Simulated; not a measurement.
A nudged elastic band was laid between two geometries of CH4 + CH5AlClN (14 atoms, charge 0, multiplicity 1).

Computed with an electronic-structure code, UKS B3LYP-D4/def2-SVP.

```yaml
movable_images: 5
climbing_image: yes
spring: 5.0 eV/Å²
optimiser: quadratic models (default)
start_path: through a guess of the saddle point
force_threshold: 0.05 eV/Å
iteration_limit: 60
end_points: relaxed
```

Image 0:

```xyz
14
Properties=species:S:1:pos:R:3
Al 1.146 -0.429 0.015
Cl 2.494 1.178 0.360
C 0.418 -0.744 -1.758
N 0.818 -1.472 1.409
H -0.455 1.986 0.339
C -1.425 1.501 0.522
H 1.187 -1.176 -2.423
H 0.084 0.197 -2.224
H -0.436 -1.440 -1.740
H 0.203 -2.280 1.398
H 1.220 -1.353 2.334
H -1.279 0.556 1.068
H -1.929 1.304 -0.435
H -2.045 2.171 1.135
```

Image 6:

```xyz
14
Properties=species:S:1:pos:R:3
Al -0.041 -0.418 0.100
Cl 1.820 2.024 -0.051
C 0.318 -0.899 -1.767
N 0.652 -1.419 1.404
H 0.778 2.666 0.364
C -1.394 0.923 0.611
H 1.168 -1.594 -1.876
H 0.537 -0.007 -2.378
H -0.561 -1.388 -2.222
H 1.318 -2.174 1.269
H 0.482 -1.291 2.397
H -2.393 0.458 0.693
H -1.493 1.730 -0.137
H -1.191 1.390 1.592
```

Problem. What changes between the two ends?

Solution. Bonds broken: Al1–Cl2, H5–C6. Bonds formed: Al1–C6, Cl2–H5. CH4 + CH5AlClN becomes C2H8AlN + ClH.

Problem. Give the energies along the band, and the barrier.

Solution. The run converged. The highest image is number 4 of 0 to 6, 2.09 eV above the first end and 0.28 eV above the last; the last end lies 1.81 eV above the first. Neighbouring images differ by up to 1.5 eV, so the band resolves the path poorly. A vibrational analysis at the climbing image gives 2 clearly imaginary modes (622i, 97i cm⁻¹): a point of higher order, so a lower path passes nearby. The orbitals stay closed-shell, which can raise the energy where a bond breaks towards radicals; this wasn't checked here.

| image | path coordinate (Å) | energy (eV) | Al1–Cl2 (Å) | H5–C6 (Å) | Al1–C6 (Å) |
| --- | --- | --- | --- | --- | --- |
| 0 | 0.00 | 0.00 | 2.13 | 1.10 | 3.26 |
| 1 | 0.91 | 0.02 | 2.13 | 1.10 | 3.26 |
| 2 | 1.82 | 0.14 | 2.14 | 1.10 | 2.96 |
| 3 | 2.72 | 0.57 | 2.20 | 1.12 | 2.51 |
| 4 | 3.63 | 2.09 | 2.57 | 1.62 | 2.06 |
| 5 | 4.38 | 1.87 | 2.97 | 2.19 | 1.98 |
| 6 | 5.13 | 1.81 | 3.07 | 2.80 | 1.97 |

Problem. What is the geometry of the highest image?

Solution. 
```xyz
14
Properties=species:S:1:pos:R:3
Al 0.259 -0.251 0.070
Cl 1.774 1.821 0.138
C 0.297 -0.811 -1.796
N 0.602 -1.342 1.434
H 0.354 1.668 0.391
C -1.166 1.151 0.567
H 1.191 -1.415 -2.026
H 0.295 0.050 -2.485
H -0.585 -1.430 -2.034
H 1.197 -2.162 1.361
H 0.445 -1.130 2.414
H -1.937 0.353 0.589
H -1.515 1.876 -0.185
H -1.209 1.622 1.563
```

Time of the run: 4.3 min on 4 threads of Arm Neoverse N1 (shared host), peak memory 0.44 GiB.
